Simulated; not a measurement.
Trial structure: [TeH3]+, start shape: trigonal planar.

```xyz
4

Te     0.0000     0.0000     0.0000
H      1.7264     0.0000     0.0000
H     -0.8632     1.4951     0.0000
H     -0.8632    -1.4951     0.0000
```
Charge +1, spin multiplicity 1.

Method: Hartree-Fock/def2-TZVP with def2 ECPs, restricted.

After 5 energy evaluations the energy has fallen by 30.18 kJ/mol and the intended bonds are there, in a shape that is trigonal planar. The end point (D3h): first-order saddle, 1233i cm⁻¹. The lowest imaginary mode moves mainly H2, H3, H4. The symmetry of the start probably held the run here.
Displaced along the imaginary mode, the structure relaxes by a further 195.6 kJ/mol and now the bonds are those of the previous point, in a shape that is pyramidal, angles summing to 281° (now against before: sorted bond angles differing by up to 26°). The end point (C3v): minimum.

Final distances Te1–H2 1.645 Å, Te1–H3 1.645 Å, Te1–H4 1.645 Å; angles at Te1 94, 94, 94°.

Bonds are judged by distance (1.2 times the sum of covalent radii, 1.32 for bridging hydrogen, 1.5 where pieces are held stiffly; atoms across a flat four-ring of two O, N, S or halogen bridges, and doubly bridged s-block atoms, are not joined).
